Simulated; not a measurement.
Valence configurations of Fl (all share [Rn]). Method: scalar-relativistic Kohn-Sham, r2SCAN, spin-polarised, spherical densities, finite nucleus; open shells are filled with parallel spins first (spin-orbit coupling, left out, can overturn this in heavy ions); meta-GGA in the generalised Kohn-Sham scheme; Fermi nuclear charge, rms radius 6.1 fm (estimated from 0.836 A^(1/3) + 0.57 fm); computed with a radial shooting solver on a logarithmic mesh with Libxc functionals. Energies are relative to 5f14 6d10 7s2 7p2; eigenvalues in eV for spin up.

valence                E (eV)  moment (Bohr magnetons)    e(5f)    e(6d)   e(7p)    e(7s)
5f14 6d10 7s2 7p2       0.000                        2  -99.812  -17.661  -3.859  -16.318
5f14 6d10 7s1 7p3      10.929                        4  -101.86  -19.707  -4.998  -18.318
5f14 6d9 7s2 7p3       14.371                        4  -104.39  -21.315  -5.111  -18.845
5f14 6d8.5 7s2 7p3.5   23.460                        4  -106.88  -23.282  -5.577  -20.050
5f14 6d10 7p4          26.820                        2  -104.51  -21.730  -5.588        -
5f14 6d9 7s1 7p4       28.528                        4  -106.84  -23.640  -5.976  -20.767
5f14 6d8 7s2 7p4       32.839                        4  -109.30  -25.169  -5.969  -21.167
5f14 6d9 7p5           45.068                        2  -109.11  -25.282  -6.260        -
5f14 6d8 7s1 7p5       47.459                        4  -111.56  -27.289  -6.708  -22.891
5f13.5 6d10 7s1 7p3.5  62.036                        4  -108.17  -22.232  -5.549  -19.688

A standard periodic table (an extrapolation for this element) lists [Rn] 5f14 6d10 7s2 7p2 as the ground configuration; this level of theory agrees among the configurations tried. The energies are those of spherical high-spin densities, not of single terms.

Run times: 10 timed runs behind this took 0.31 to 0.33 s of wall time each (median 0.32 s), on one thread (processor not recorded).
